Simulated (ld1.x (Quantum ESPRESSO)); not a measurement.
Sb: TM pseudisation with PBEsol, scalar-relativistic reference atom.

The input file (ld1.x (Quantum ESPRESSO) 7.5):

```
&input
   title='Sb', zed=51., rel=1, dft='PBESOL', iswitch=3,
   config='[Kr] 4d10 5s2 5p2 5d-2',
   nld=3, rlderiv=2.70, eminld=-4.0, emaxld=5.0, deld=0.02
 /
 &inputp
   pseudotype=2, tm=.true., lloc=-1, rcloc=2.45,
   nlcc=.false.,
   file_pseudopw='Sb.UPF', file_wfcaegen='ae.wfc', file_wfcncgen='nc.wfc', file_beta='beta', file_chi='chi'
 /
3
5S  1  0   2.00   0.00  1.55  1.55  0.0
5P  2  1   2.00   0.00  2.35  2.35  0.0
5D  3  2  -2.00  -0.10  2.50  2.50  0.0
 &test
   configts(1)='5s2 5p2'
 /
```

Command:

```bash
ld1.x < Sb.in > Sb.out
```

Resulting log (shortened: banner, matrices, multipoles, cross overlaps and the repeated all-electron block are left out):

```
Program LD1 v.7.5
     --------------------------- All-electron run ----------------------------

     Sb
     scalar relativistic calculation

     atomic number is 51.00
     dft =PBESOL   lsd =0 sic =0 latt =0  beta=0.20 tr2=1.0E-14
     Exchange-correlation= PBESOL
                           (   1   4  10   8   0   0   0)
     mesh =1243 r(mesh) =  98.80758 a.u. xmin = -7.00 dx = 0.01250
     1 Ry =  13.60569312 eV, c = 137.03599908

     n l     nl                  e(Ry)          e(Ha)          e(eV)
     1 0     1S 1( 2.00)     -2226.9195     -1113.4598    -30298.7835
     2 0     2S 1( 2.00)      -339.4250      -169.7125     -4618.1124
     2 1     2P 1( 6.00)      -304.8320      -152.4160     -4147.4508
     3 0     3S 1( 2.00)       -67.0330       -33.5165      -912.0303
     3 1     3P 1( 6.00)       -55.7584       -27.8792      -758.6313
     4 0     4S 1( 2.00)       -11.5515        -5.7757      -157.1661
     4 1     4P 1( 6.00)        -8.0976        -4.0488      -110.1738
     3 2     3D 1(10.00)       -38.5424       -19.2712      -524.3954
     4 2     4D 1(10.00)        -3.0846        -1.5423       -41.9681
     5 0     5S 1( 2.00)        -1.5221        -0.7610       -20.7089
     5 1     5P 1( 2.00)        -0.8842        -0.4421       -12.0302

     final scf error:  7.6E-16 reached in  27 iterations

     Etot =  -12956.646314 Ry,   -6478.323157 Ha, -176284.153656 eV

     Ekin =   13550.536066 Ry,    6775.268033 Ha,  184364.435366 eV
     Encl =  -31311.885239 Ry,  -15655.942620 Ha, -426019.901668 eV
     Eh   =    5138.740985 Ry,    2569.370492 Ha,   69916.132875 eV
     Exc  =    -334.038126 Ry,    -167.019063 Ha,   -4544.820228 eV

     normalization and overlap integrals

     s(1S/1S) =  1.000000  <r> =   0.0284  <r2> =    0.0011  r(max) =   0.0184
     s(2S/2S) =  1.000000  <r> =   0.1227  <r2> =    0.0177  r(max) =   0.1034
     s(2P/2P) =  1.000000  <r> =   0.1071  <r2> =    0.0140  r(max) =   0.0826
     s(3S/3S) =  1.000000  <r> =   0.3308  <r2> =    0.1251  r(max) =   0.2991
     s(3P/3P) =  1.000000  <r> =   0.3289  <r2> =    0.1255  r(max) =   0.2918
     s(4S/4S) =  1.000000  <r> =   0.7908  <r2> =    0.7074  r(max) =   0.7266
     s(4P/4P) =  1.000000  <r> =   0.8523  <r2> =    0.8296  r(max) =   0.7639
     s(3D/3D) =  1.000000  <r> =   0.3055  <r2> =    0.1107  r(max) =   0.2449
     s(4D/4D) =  1.000000  <r> =   1.0291  <r2> =    1.2508  r(max) =   0.8442
     s(5S/5S) =  1.000000  <r> =   2.1552  <r2> =    5.2533  r(max) =   1.8789
     s(5P/5P) =  1.000000  <r> =   2.6600  <r2> =    8.0756  r(max) =   2.2382

     ------------------------ End of All-electron run ------------------------

     --------------------- Generating NC pseudopotential ---------------------

      Generating local potential from pseudized AE potential:
      Matching radius rcloc =   2.4500

      Local pseudo, rcloc= 2.443 Estimated cut-off energy=     3.96 Ry

      Wfc   5S  rcut= 1.558  Using Troullier-Martins method

      Wfc   5P  rcut= 2.324  Using Troullier-Martins method

      Wfc   5D  rcut= 2.505  Using Troullier-Martins method

     ------------------- End of pseudopotential generation -------------------

     Computing logarithmic derivative in   2.71677
     Message from routine run_pseudo:
     Warning: convergence not achieved
     Computing logarithmic derivative in   2.71677
     Computing the partial wave expansion
     R is outside the sphere for l=    0 j= 0.00
     R is outside the sphere for l=    1 j= 0.00
     R is outside the sphere for l=    2 j= 0.00

     ---------------------- Testing the pseudopotential ----------------------

     Sb
     scalar relativistic calculation

     atomic number is 51.00   valence charge is  5.00
     dft =PBESOL   lsd =0 sic =0 latt =0  beta=0.20 tr2=1.0E-14
     mesh =1243 r(mesh) =  98.80758 xmin = -7.00 dx = 0.01250

     n l     nl             e AE (Ry)        e PS (Ry)    De AE-PS (Ry)
     1 0     5S   1( 2.00)       -1.52208       -1.52208       -0.00000
     2 1     5P   1( 2.00)       -0.88420       -0.88420        0.00000

     eps = 5.3E-11  iter =201

     Etot =  -12956.646314 Ry,   -6478.323157 Ha, -176284.153656 eV
     Etotps =   -10.196675 Ry,      -5.098337 Ha,    -138.732826 eV

     Ekin =       2.853593 Ry,       1.426797 Ha,      38.825111 eV
     Encl =     -18.579987 Ry,      -9.289994 Ha,    -252.793604 eV
     Ehrt =       5.980038 Ry,       2.990019 Ha,      81.362559 eV
     Ecxc =      -2.002214 Ry,      -1.001107 Ha,     -27.241509 eV
     Epseu=       1.551896 Ry,       0.775948 Ha,      21.114617 eV

     ---------------------- End of pseudopotential test ----------------------
```

Generation and configuration tests took about 3.2 s on one core of a shared server CPU.
